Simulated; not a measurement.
A set of 12 reactions (hydrogen abstraction), with CCSD(T)/CBS values in kJ/mol:

```
                                                         reaction      ΔE
                     `O[Si](O)(F)F` + H• → `[O][Si](O)(F)F`• + H₂    93.1
`C[N](C)[In]([Cl])[Cl]` + F• → `[CH2][N](C)[In]([Cl])[Cl]`• + H–F  -283.4
                    `[SH][InH][SH]` + Cl• → `[SH][In][SH]`• + HCl  -142.5
       `C[N](C)[GaH2]` + `F[C](F)F`• → `C[N](C)[GaH]`• + `FC(F)F`  -106.5
                                      `NN` + Cl• → `[NH]N`• + HCl   -72.9
                `[SH][InH][SH]` + `[OH]`• → `[SH][In][SH]`• + H₂O  -221.5
                               `NN` + `[SiH3]`• → `[NH]N`• + SiH₄   -28.1
                     `C[N](C)[GaH2]` + F• → `C[N](C)[GaH]`• + H–F  -223.6
             `N[SiH2][SiH3]` + `[SiH3]`• → `N[SiH][SiH3]`• + SiH₄   -19.5
                  `O[SiH2][SiH2]O` + Cl• → `O[SiH][SiH2]O`• + HCl   -53.0
            `O[Si](O)(F)F` + `[SiH3]`• → `[O][Si](O)(F)F`• + SiH₄   146.8
             `O[SiH2][SiH2]O` + `[CH3]`• → `O[SiH][SiH2]O`• + CH₄   -74.7
```

Gas-phase electronic energies from the program, PBE0-D4/def2-TZVP geometries. CCSD(T)/CBS adds triple-zeta CCSD(T) − MP2 to the extrapolated MP2 energy (def2 sets, frozen cores). Small cases extrapolate CCSD(T) itself. DFT in def2-TZVPP. B3LYP here is the variant with VWN-RPA as its local correlation; programs differ in this. Open shells (•) are unrestricted, without spin–orbit coupling. Spin–orbit coupling would lower the free atoms: a little for Cl, F. def2 core potentials past Kr. Bonds to Ga, In are less sure, by a few kJ/mol each and by 10 to 20 or more in all where they break to atoms, as the def2 sets lack core-valence functions. Scalar relativity is left out up to krypton. One conformer a species, not always the lowest.

Give the mean, mean absolute and largest difference (level minus CCSD(T)/CBS, kJ/mol) for: PBE-D4, r2SCAN-D4, PBE0-D4, B2PLYP, B3LYP, HF/def2-TZVPP, MP2/def2-TZVPP, SCS-MP2/def2-TZVPP, CCSD/def2-TZVPP, CCSD(T)/def2-TZVPP, MP2/def2-QZVPP, SCS-MP2/def2-QZVPP, HF/CBS(def2), MP2/CBS(def2). (An estimate is asked.)

The program gave:
```csv
level,mean,mean absolute,largest
PBE-D4,-14.5,14.8,-25.7
r2SCAN-D4,-7.3,9.1,-22.3
PBE0-D4,-3.4,6.1,-12.6
B2PLYP,-3.1,3.7,-9.8
B3LYP,-8.3,8.3,-26.3
HF/def2-TZVPP,24.3,46.6,95.4
MP2/def2-TZVPP,1.9,11.8,31.6
SCS-MP2/def2-TZVPP,4.7,6.0,16.2
CCSD/def2-TZVPP,5.2,9.9,18.3
CCSD(T)/def2-TZVPP,2.6,5.7,11.8
MP2/def2-QZVPP,0.3,14.5,35.9
SCS-MP2/def2-QZVPP,3.1,5.7,14.4
HF/CBS(def2),23.7,46.0,94.1
MP2/CBS(def2),-0.5,16.2,39.1
```

The largest T1 diagnostic in the set is 0.021, for `[NH]N`• (customary mark 0.045).

CCSD(T)/CBS is a level of theory with its own doubt, and the functionals carry their triple-zeta basis error, so these figures describe this set and don't rank the functionals.

Wall times of runs on species here (2 to 12 atoms): PBE-D4/def2-TZVPP single point (25 runs), 0.1 to 14 s each on 2 to 4 threads, plus one NVIDIA H100 GPU for 2 of the runs; r2SCAN-D4/def2-TZVPP single point (25 runs), 0.2 to 19 s each on 2 to 4 threads, plus one NVIDIA H100 GPU for 2 of the runs; PBE0-D4/def2-TZVP vibrational analysis (21 runs), 0.15 s to 3 min each on 2 to 4 threads, plus one NVIDIA H100 GPU for 2 of the runs; MP2/def2-QZVPP single point (9 runs), 2.7 to 34 s each on 2 to 4 threads, plus one NVIDIA H100 GPU for 4 of the runs. They ran on various AMD EPYC, Arm Neoverse and Intel Xeon processors (where recorded). Some hosts and some GPUs were shared, and the program was a development build.
